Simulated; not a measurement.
All-electron atom: Rn3+ in [Xe] 4f12.5 5d10 6s2 6p4.5 (fractional occupations, a model configuration).

All-electron calculation, Dirac Kohn-Sham, PBE, spin-unpolarised, spherical densities, finite nucleus; open shells fill j = l - 1/2 first; Fermi nuclear charge, rms radius 5.6915 fm. Program: a radial shooting solver on a logarithmic mesh with Libxc functionals.

Energy parts (eV):
part                       energy
total                  -642117.62
kinetic                 760812.25
electron-nucleus      -1631089.26
Hartree                 239618.72
exchange-correlation    -11459.33

Orbitals (lengths in bohr, moments of r in powers of bohr; r(90%) holds 90 % of the orbital's charge):
orbital  occ.  eigenvalue (eV)  r(90%)  small-component weight
1s1/2       2        -98422.84  0.0277                1.09e-01
2s1/2       2        -17964.63  0.0985                2.53e-02
2p1/2       2        -17295.91  0.0857                2.55e-02
2p3/2       4        -14546.05  0.0982                2.21e-02
3s1/2       2        -4461.970   0.240                8.60e-03
3p1/2       2        -4156.499   0.231                8.56e-03
3p3/2       4        -3534.526   0.255                7.57e-03
3d3/2       4        -3035.133   0.229                7.45e-03
3d5/2       6        -2904.973   0.236                7.20e-03
4s1/2       2        -1113.632   0.509                3.06e-03
4p1/2       2        -978.5644   0.514                2.96e-03
4p3/2       4        -820.3159   0.563                2.58e-03
4d3/2       4        -600.9260   0.577                2.38e-03
4d5/2       6        -571.2234   0.592                2.29e-03
4f5/2       6        -285.6108   0.619                1.95e-03
4f7/2     6.5        -278.2953   0.627                1.91e-03
5s1/2       2        -249.5850    1.07                9.26e-04
5p1/2       2        -199.4873    1.13                8.40e-04
5p3/2       4        -164.6525    1.25                7.15e-04
5d3/2       4         -91.3679    1.47                5.38e-04
5d5/2       6         -86.3577    1.52                5.11e-04
6s1/2       2         -54.9825    2.42                2.10e-04
6p1/2       2         -41.3903    2.74                1.66e-04
6p3/2     2.5         -35.8993    3.03                1.37e-04

The highest occupied level is 6p3/2 at -35.899 eV. The electron density at the nucleus is 3.761e+06 e/bohr^3. The density falls to 0.001 e/bohr^3 at r = 3.76 bohr. Summed over all electrons, <r^2> = 51.23 bohr^2, which gives a Langevin (diamagnetic) susceptibility term of -40.6 x 10^-6 cm^3/mol.

Time and hardware: the calculation behind this took 0.19 s of wall time on one thread (processor not recorded).
